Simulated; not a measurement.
Two structures of C3H8BCl, singlet, reached by relaxing down either side of one saddle point (PBE0-D4/def2-TZVP). Energies are electronic, without zero-point energy. Program: an electronic-structure code. Basis: def2-TZVPP and def2-QZVPP. Cores are frozen in the correlated methods. Extrapolation: Hartree–Fock as exp(−7.88 √X), correlation as X^−2.97. First:

```tsv
atom	x (Å)	y (Å)	z (Å)
B1	-0.3810	0.6541	-0.1658
C2	0.4415	-0.6395	0.1252
C3	-0.1142	-1.6759	1.0875
C4	0.1023	1.7720	-1.1404
H5	-0.6290	1.9152	-1.9433
Cl6	-1.9439	0.8945	0.6305
H7	1.4346	-0.2954	0.4528
H8	0.6493	-1.0904	-0.8572
H9	-1.0777	-2.0581	0.7439
H10	-0.2770	-1.2478	2.0789
H11	0.5630	-2.5260	1.1973
H12	1.0752	1.5637	-1.5902
H13	0.1569	2.7337	-0.6193
```

Second:

```xyz
13
angstrom
B -0.5714 2.2062 0.0912
C 0.4219 -1.0685 -0.2304
C -0.1850 -1.9696 0.8297
C 0.1627 2.6183 -1.0000
H -0.3507 -0.5921 -0.8403
Cl -1.4798 1.7435 1.4271
H 1.0317 -0.2790 0.2173
H 1.0686 -1.6290 -0.9098
H -0.7897 -2.7610 0.3808
H -0.8315 -1.4082 1.5086
H 0.5881 -2.4488 1.4349
H 0.7660 1.9344 -1.5856
H 0.1693 3.6537 -1.3236
```

(1) Which bonds change from the first to the second?

(2) Give the saddle point's structure and its height above each. (To be estimated.)

No T1 diagnostic of these runs exceeds 0.011. The restricted Hartree–Fock reference is unstable towards an unrestricted one at one or more of these structures.

Results:

(1) C₃H₈BCl ([CH3][CH2][B]([CH3])[Cl]) → CH₂BCl ([CH2][B][Cl]) + C₂H₆ (CC); bonds formed: C2–H5; bonds broken: B1–C2, C4–H5.

(2) Computed: 70.51 kcal/mol above the first and 17.21 kcal/mol above the second (CCSD(T) at an estimated basis limit (MP2 extrapolated from triple and quadruple zeta, plus CCSD(T) − MP2 in triple zeta)).
| atom | x (Å) | y (Å) | z (Å) |
| --- | --- | --- | --- |
| B1 | -0.1259 | 1.1231 | 0.1027 |
| C2 | 0.5602 | -0.5013 | 0.1659 |
| C3 | -0.3084 | -1.6499 | 0.6440 |
| C4 | 0.0921 | 1.8622 | -1.1069 |
| H5 | -0.3309 | 0.1550 | -0.6928 |
| Cl6 | -1.0773 | 1.5064 | 1.5488 |
| H7 | 1.2545 | -0.1912 | 0.9537 |
| H8 | 1.1801 | -0.7655 | -0.6952 |
| H9 | -0.9878 | -1.9952 | -0.1390 |
| H10 | -0.9100 | -1.3467 | 1.5016 |
| H11 | 0.3117 | -2.4960 | 0.9453 |
| H12 | 0.6709 | 1.4539 | -1.9306 |
| H13 | -0.3293 | 2.8451 | -1.2976 |

Labels in which every atom is bracketed show which atoms are joined, not bond orders.

For scale, one of the runs: CCSD(T)/def2-TZVPP, 278 basis functions, launched by `dft run in.yaml --threads 8 --pin off --events-out ev --progress --plain --max-ram 19148MiB`. The run took 36 s on 8 CPU threads of an AMD EPYC 9R45 (shared host), with 7.9 GiB of host memory at its peak.
